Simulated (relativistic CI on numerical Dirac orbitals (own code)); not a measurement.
Slater and spin-orbit integrals, Rf XXII

These numbers are calculated, not measured: Dirac-Coulomb-Breit CI, KLI orbitals optimised for each configuration, model QED, unscaled Slater integrals (own radial code, finite nucleus).

Slater integrals F^k, G^k are unscaled and averaged over j, outside the closed core [Xe] 4f14 5d10; ζ comes from projecting the Hamiltonian with its Breit term on Σ l·s of the shell.

- 5f3 6s2: F^2(5f,5f) = 140960, F^4(5f,5f) = 95670, F^6(5f,5f) = 71844, ζ(5f) = 9973.9 cm⁻¹; <r>(5f) = 0.7288, <r^2>(5f) = 0.6039 (bohr units).
- 5f5: F^2(5f,5f) = 140060, F^4(5f,5f) = 95045, F^6(5f,5f) = 71357, ζ(5f) = 9670.5 cm⁻¹; <r>(5f) = 0.7342, <r^2>(5f) = 0.6127 (bohr units).
- 5f4 6s: F^2(5f,5f) = 140470, F^4(5f,5f) = 95330, F^6(5f,5f) = 71578, ζ(5f) = 9821.8, G^3(5f,6s) = 54675 cm⁻¹; <r>(5f) = 0.7317, <r^2>(5f) = 0.6085, <r>(6s) = 0.9552, <r^2>(6s) = 1.011 (bohr units).

Averages of the first 10 configurations, taken without configuration mixing, which lowers the lowest level and can move excited configurations by several eV; other configurations of the list can lie among them:

```
Configuration  Parity  States  Average energy above the lowest level (eV)
      5f3 6s2     odd     364                                        11.2
          5f5     odd    2002                                        51.3
       5f4 6s    even    2002                                        30.1
    5f3 6s 6p    even    4368                                        75.6
   5f2 6s2 6p     odd     546                                        57.0
   5f2 6s 6p2    even    2730                                       123.5
   5f2 6s2 5g    even    1638                                       171.5
   5f2 6s2 6d    even     910                                       134.8
 5f 6s2 6p 6d    even     840                                       183.4
   5f2 6s2 7s    even     182                                       185.8
```

The calculation behind this took 3.4 s (wall time) on one thread of Arm Neoverse N1. The host was shared with other jobs.
